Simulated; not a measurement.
`[CH3][In]([CH3])[F]` + H₂Te → `[CH3][In]([F])[TeH]` + CH₄ at 600 K and 1 bar (ligand exchange at the In–C bond).

Computed with an electronic-structure code on PBE0-D4/def2-TZVP structures; ΔE is electronic, products minus reactants. CCSD(T)/CBS adds triple-zeta CCSD(T) − MP2 to the extrapolated MP2 energy (def2 sets, frozen cores). This one scheme is used for every species. Elements past krypton have def2 core potentials. For In, Te outer-core shells are correlated without core-valence functions, which leaves a few kJ/mol of doubt a bond.

| species | CCSD(T)/CBS energy (Eh) | H − E (kJ/mol) | S (J/(mol·K)) |
| --- | --- | --- | --- |
| `[CH3][In]([CH3])[F]` | -369.35906 | 251.9 | 464.0 |
| H₂Te | -268.91024 | 52.9 | 255.0 |
| `[CH3][In]([F])[TeH]` | -597.86453 | 175.3 | 480.4 |
| CH₄ | -40.46206 | 140.4 | 215.7 |

H − E and S are ideal-gas, rigid-rotor, harmonic terms from PBE0-D4/def2-TZVP. 1 Eh = 2625.50 kJ/mol, R = 8.31446 J/(mol·K).

By hand: ΔE, ΔH, ΔS and ΔG.

ΔE = (-597.86453) + (-40.46206) − (-369.35906) − (-268.91024) = -0.05729 Eh = -150.4 kJ/mol. Δ(H − E) = 175.3 + 140.4 − 251.9 − 52.9 = 10.9, so ΔH = -139.5 kJ/mol. ΔS = 480.4 + 215.7 − 464.0 − 255.0 = -22.9 J/(mol·K). ΔG = -139.5 − 600 × (-22.9)/1000 = -125.8 kJ/mol.

By hand: the equilibrium constant, and the temperature at which ΔG would vanish if ΔH and ΔS stayed fixed.

log₁₀ K = −ΔG/(RT ln 10) = 11.0. ΔG = 0 at ΔH/ΔS = 6092 K, far beyond where these terms or the molecules hold.

ΔH outweighs TΔS. A doubt of 5 kJ/mol in ΔE shifts log₁₀ K by 0.4 here. Modes under 60 cm⁻¹, often nearly free rotors, make the harmonic entropy too high. These are equilibria of isolated gas molecules and say nothing of rates. Largest T1 diagnostic: 0.014 (customary marks: 0.02 for closed shells, 0.045 for open ones).

Wall-clock times of runs on species here (3 to 10 atoms): PBE0-D4/def2-TZVP relaxation (4 runs), 0.85 to 67 s each; PBE0-D4/def2-TZVP vibrational analysis (4 runs), 1.5 s to 1.9 min each. They ran on 2 to 4 threads of Arm Neoverse V2 (where recorded). Some hosts were shared, so the times are rough. The program was a development build.
